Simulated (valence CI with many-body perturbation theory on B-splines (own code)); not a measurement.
## Level structure of Bh XCIII

Computed by configuration interaction combined with many-body perturbation theory (CI+MBPT): five valence electrons over a frozen Dirac-Fock core [Ne], radial functions for each j: 11 s, 11 p, 10 d, 8 f, 5 g, 2 h, with the one-electron correlation potential Σ1 (screened to all orders), the two-electron term Σ2, the three-electron term Σ3, Breit, model QED; selected single and double excitations, second order for the rest, scaled by the run's own slope (own B-spline code, finite nucleus).

No measured spectrum was set against this ion. As an estimate, large intervals hold to a few tenths of a per cent, small ones and those within an open d or f shell to about a per cent. Among the levels kept, up to 3900 cm⁻¹ of a level comes from second order outside the variational space, and about a tenth of that is noise between levels of different J, which matters for small intervals.

Levels 91 to 135 of 178, with energies above the lowest level, (3s^2 3p1/2^2 3p3/2) J=3/2. "Leading %" is the weight of the configuration and term that name the level; weights of strongly mixed levels are sums over their largest components and can fall short. In the jj column 3d3/2^4 stands for four electrons in 3d with j = 3/2.

| No. | Configuration | Term | J | E (eV) | Leading % | Second component | Leading jj |
| --- | --- | --- | --- | --- | --- | --- | --- |
| 91 | 3s 3p3 3d | 4D° | 5/2 | 5309.1 | 23 | 16 % 3s 3p3 3d 4P° | 3s 3p1/2 3p3/2^2 3d3/2 (94 %) |
| 92 | 3s 3p3 3d | 4F° | 3/2 | 5324.8 | 37 | 16 % 3s 3p3 3d 2D° | 3s 3p1/2 3p3/2^2 3d3/2 (92 %) |
| 93 | 3s 3p3 3d | 2G° | 7/2 | 5328.9 | 53 | 14 % 3s 3p3 3d 4D° | 3s 3p1/2 3p3/2^2 3d3/2 (97 %) |
| 94 | 3s 3p3 3d | 2F° | 5/2 | 5331.1 | 29 | 19 % 3s 3p3 3d 2D° | 3s 3p1/2 3p3/2^2 3d3/2 (99 %) |
| 95 | 3s 3p3 3d | 4P° | 3/2 | 5332.7 | 27 | 15 % 3s 3p3 3d 4S° | 3s 3p1/2 3p3/2^2 3d3/2 (84 %) |
| 96 | 3s 3p3 3d | 2F° | 5/2 | 5334.3 | 33 | 21 % 3s 3p3 3d 2D° | 3s 3p1/2 3p3/2^2 3d3/2 (92 %) |
| 97 | 3s 3p3 3d | 2D° | 5/2 | 5358.2 | 12 | 10 % 3s 3p3 3d 4D° | 3s 3p1/2 3p3/2^2 3d3/2 (65 %) |
| 98 | 3s 3p3 3d | 2P° | 3/2 | 5366.1 | 14 | 10 % 3s 3p3 3d 4D° | 3s 3p1/2 3p3/2^2 3d3/2 (69 %) |
| 99 | 3s 3p3 3d | 4D° | 1/2 | 5372.5 | 49 | 22 % 3s 3p3 3d 2P° | 3s 3p1/2 3p3/2^2 3d3/2 (88 %) |
| 100 | 3p5 | 2P° | 3/2 | 5374.5 | 19 | 13 % 3s2 3p 3d2 4D° | 3s^2 3p3/2 3d3/2^2 (41 %) |
| 101 | 3s 3p3 3d | 2P° | 1/2 | 5380.0 | 36 | 16 % 3s 3p3 3d 2S° | 3s 3p1/2 3p3/2^2 3d3/2 (85 %) |
| 102 | 3s2 3p2 3d | 2F | 7/2 | 5395.9 | 50 | 39 % 3s2 3p2 3d 4D | 3s^2 3p3/2^2 3d5/2 (99 %) |
| 103 | 3s2 3p2 3d | 4F | 9/2 | 5397.6 | 65 | 34 % 3s2 3p2 3d 2G | 3s^2 3p3/2^2 3d5/2 (99 %) |
| 104 | 3s2 3p 3d2 | 2G° | 7/2 | 5408.1 | 29 | 22 % 3s2 3p 3d2 2F° | 3s^2 3p3/2 3d3/2^2 (80 %) |
| 105 | 3s2 3p2 3d | 2P | 1/2 | 5416.5 | 64 | 22 % 3s2 3p2 3d 2S | 3s^2 3p3/2^2 3d5/2 (99 %) |
| 106 | 3s2 3p 3d2 | 4F° | 5/2 | 5429.8 | 16 | 15 % 3s 3p3 3d 2F° | 3s^2 3p3/2 3d3/2^2 (50 %) |
| 107 | 3s2 3p 3d2 | 4D° | 1/2 | 5433.7 | 35 | 14 % 3s2 3p 3d2 2P° | 3s^2 3p3/2 3d3/2^2 (51 %) |
| 108 | 3s2 3p 3d2 | 4D° | 3/2 | 5441.6 | 11 | 11 % 3s2 3p 3d2 4F° | 3s^2 3p3/2 3d3/2^2 (56 %) |
| 109 | 3s2 3p2 3d | 2D | 5/2 | 5446.4 | 72 | 18 % 3s2 3p2 3d 4D | 3s^2 3p3/2^2 3d5/2 (99 %) |
| 110 | 3s2 3p2 3d | 2P | 3/2 | 5460.8 | 46 | 24 % 3s2 3p2 3d 2D | 3s^2 3p3/2^2 3d5/2 (98 %) |
| 111 | 3s2 3p2 4s | 4P | 1/2 | 5462.6 | 45 | 33 % 3s2 3p2 4s 2S | 3s^2 3p1/2^2 4s (100 %) |
| 112 | 3s2 3p 3d2 | 2P° | 3/2 | 5467.6 | 18 | 16 % 3s 3p3 3d 2D° | 3s^2 3p3/2 3d3/2^2 (51 %) |
| 113 | 3s2 3p2 3d | 2D | 5/2 | 5468.1 | 51 | 23 % 3s2 3p2 3d 4P | 3s^2 3p3/2^2 3d5/2 (98 %) |
| 114 | 3s 3p2 3d2 | 6F | 3/2 | 5585.7 | 17 | 15 % 3s 3p2 3d2 4D | 3s 3p1/2 3p3/2 3d3/2^2 (79 %) |
| 115 | 3s2 3p2 4p | 2P° | 1/2 | 5599.7 | 48 | 37 % 3s2 3p2 4p 4D° | 3s^2 3p1/2^2 4p1/2 (100 %) |
| 116 | 3s 3p2 3d2 | 6F | 1/2 | 5600.4 | 48 | 32 % 3s 3p2 3d2 4D | 3s 3p1/2 3p3/2 3d3/2^2 (94 %) |
| 117 | 3s 3p2 3d2 | 6G | 5/2 | 5605.7 | 23 | 12 % 3s 3p2 3d2 4F | 3s 3p1/2 3p3/2 3d3/2^2 (91 %) |
| 118 | 3s 3p2 3d2 | 4G | 7/2 | 5625.4 | 23 | 19 % 3s 3p2 3d2 6G | 3s 3p1/2 3p3/2 3d3/2^2 (98 %) |
| 119 | 3p4 3d | 4D | 3/2 | 5641.7 | 14 | 10 % 3p4 3d 2D | 3s 3p1/2 3p3/2 3d3/2^2 (54 %) |
| 120 | 3s 3p2 3d2 | 2G | 9/2 | 5646.2 | 27 | 20 % 3s 3p2 3d2 2H | 3s 3p1/2 3p3/2 3d3/2^2 (99 %) |
| 121 | 3p4 3d | 2F | 7/2 | 5648.8 | 22 | 19 % 3p4 3d 2G | 3p1/2^2 3p3/2^2 3d3/2 (63 %) |
| 122 | 3p4 3d | 4P | 1/2 | 5652.7 | 34 | 13 % 3p4 3d 2P | 3p1/2^2 3p3/2^2 3d3/2 (64 %) |
| 123 | 3p4 3d | 4D | 5/2 | 5661.4 | 22 | 17 % 3p4 3d 2F | 3p1/2^2 3p3/2^2 3d3/2 (68 %) |
| 124 | 3s 3p3 3d | 6D° | 9/2 | 5666.4 | 45 | 25 % 3s 3p3 3d 4G° | 3s 3p1/2 3p3/2^2 3d5/2 (96 %) |
| 125 | 3s 3p2 3d2 | 4F | 3/2 | 5669.7 | 22 | 18 % 3p4 3d 2D | 3s 3p1/2 3p3/2 3d3/2^2 (66 %) |
| 126 | 3s 3p3 3d | 4D° | 7/2 | 5672.9 | 45 | 25 % 3s 3p3 3d 6D° | 3s 3p1/2 3p3/2^2 3d5/2 (95 %) |
| 127 | 3s 3p2 3d2 | 4G | 5/2 | 5689.4 | 26 | 20 % 3s 3p2 3d2 2F | 3s 3p1/2 3p3/2 3d3/2^2 (93 %) |
| 128 | 3s 3p2 3d2 | 4P | 3/2 | 5689.6 | 15 | 11 % 3s 3p2 3d2 6D | 3s 3p1/2 3p3/2 3d3/2^2 (82 %) |
| 129 | 3s 3p2 3d2 | 2G | 7/2 | 5697.1 | 26 | 23 % 3s 3p2 3d2 4H | 3s 3p1/2 3p3/2 3d3/2^2 (94 %) |
| 130 | 3s 3p3 3d | 4G° | 11/2 | 5704.3 | 97 |  | 3s 3p1/2 3p3/2^2 3d5/2 (97 %) |
| 131 | 3s 3p2 3d2 | 4D | 5/2 | 5704.3 | 18 | 11 % 3s 3p2 3d2 6D | 3s 3p1/2 3p3/2 3d3/2^2 (98 %) |
| 132 | 3p4 3d | 2D | 3/2 | 5706.0 | 20 | 7 % 3s 3p2 3d2 4P | 3s 3p1/2 3p3/2 3d3/2^2 (64 %) |
| 133 | 3s 3p3 3d | 4F° | 9/2 | 5707.2 | 60 | 29 % 3s 3p3 3d 2G° | 3s 3p1/2 3p3/2^2 3d5/2 (96 %) |
| 134 | 3s 3p2 3d2 | 4D | 3/2 | 5708.6 | 11 | 11 % 3s 3p2 3d2 6D | 3s 3p1/2 3p3/2 3d3/2^2 (77 %) |
| 135 | 3s 3p3 3d | 4D° | 1/2 | 5708.7 | 40 | 21 % 3s 3p3 3d 2P° | 3s 3p1/2 3p3/2^2 3d5/2 (89 %) |

Where two levels of one J and parity lie close, their mixing, g and order are uncertain.

Run time: the run behind this took 2.5 min on one thread of Arm Neoverse V1. The host was shared with other jobs.
